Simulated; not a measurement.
Values are calculated unless marked as measured or tabulated.
Excited configurations of the actinium ion Ac+: one electron is placed in a higher orbital outside [Rn] 7s1. The ground configuration is [Rn] 7s2. Code: a radial shooting solver on a logarithmic mesh with Libxc functionals. Model: scalar-relativistic Kohn-Sham, LDA (Slater exchange, Perdew-Wang correlation), spin-polarised, spherical densities, finite nucleus; open shells are filled with parallel spins first (spin-orbit coupling, left out, can overturn this in heavy ions); Fermi nuclear charge, rms radius 5.6697 fm. Excitation = E - E(ground); binding = E(ion) - E, where the ion is the core of charge +2; n* = 2/sqrt(2 binding) in atomic units, and the quantum defect is n - n*.

outer orbital	excitation (eV)	binding (eV)	n*	quantum defect	eigenvalue (eV)	<r> (bohr)
5f	3.227	8.784	2.489	2.511	-4.207	2.259
6d	0.718	11.293	2.195	3.805	-7.977	3.188
7p	3.407	8.603	2.515	4.485	-6.571	4.921
7d	7.179	4.831	3.356	3.644	-3.639	7.549
7f	9.499	2.511	4.655	2.345	-1.911	14.21

The Delta-SCF ionisation energy is 12.011 eV (NIST Atomic Spectra Database: 11.75 eV, semi-empirical). Self-interaction in the functional shifts the binding energies and quantum defects, so they are the method's values and not measured ones.

Time and hardware: 7 timed runs behind this needed 0.32 to 0.36 s of wall time each (median 0.33 s), on one thread (processor not recorded).
